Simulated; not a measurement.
Results of a calculation; reference values are marked as such.
Am I, configuration [Rn] 5f7 7s2. Code: a radial shooting solver on a logarithmic mesh with Libxc functionals. Model: Dirac Kohn-Sham, exchange-only B88, spin-unpolarised, spherical densities, point nucleus; open shells fill j = l - 1/2 first. Some entries of the table are withheld. Estimate them.

orbital  occ.  eigenvalue (hartree)  <r> (bohr)
1s1/2       2             -4606.348     0.01299
2s1/2       2             -870.7501     0.05371
2p1/2       2             -840.1921     0.04332
2p3/2       4             -674.8152     0.05398
3s1/2       2             -221.9544      0.1401
3p1/2       2                   (1)      0.1314
3p3/2       4                   (2)      0.1505
3d3/2       4             -148.1828      0.1295
3d5/2       6             -140.5370      0.1351
4s1/2       2             -57.51516         (3)
4p1/2       2             -51.23584      0.3015
4p3/2       4             -41.05316      0.3388
4d3/2       4             -31.17744      0.3342
4d5/2       6             -29.32713      0.3452
4f5/2       6             -16.32653      0.3314
4f7/2       8             -15.83110      0.3367
5s1/2       2             -12.85746      0.6264
5p1/2       2             -10.36380         (4)
5p3/2       4              -7.85892         (5)
5d3/2       4              -4.23090      0.8096
5d5/2       6              -3.85892      0.8378
6s1/2       2                   (6)       1.390
6p1/2       2              -1.09595         (7)
6p3/2       4              -0.70957         (8)
7s1/2       2              -0.12064       4.175
5f5/2       6              -0.06594       1.366
5f7/2       1              -0.02455       1.450

Answer. 
(1) 3p1/2 eigenvalue (hartree): -208.1221
(2) 3p3/2 eigenvalue (hartree): -169.6905
(3) 4s1/2 <r> (bohr): 0.3036
(4) 5p1/2 <r> (bohr): 0.6494
(5) 5p3/2 <r> (bohr): 0.7294
(6) 6s1/2 eigenvalue (hartree): -1.81404
(7) 6p1/2 <r> (bohr): 1.562
(8) 6p3/2 <r> (bohr): 1.834

Time and hardware: the calculation behind this took 0.24 s on one thread (processor not recorded).
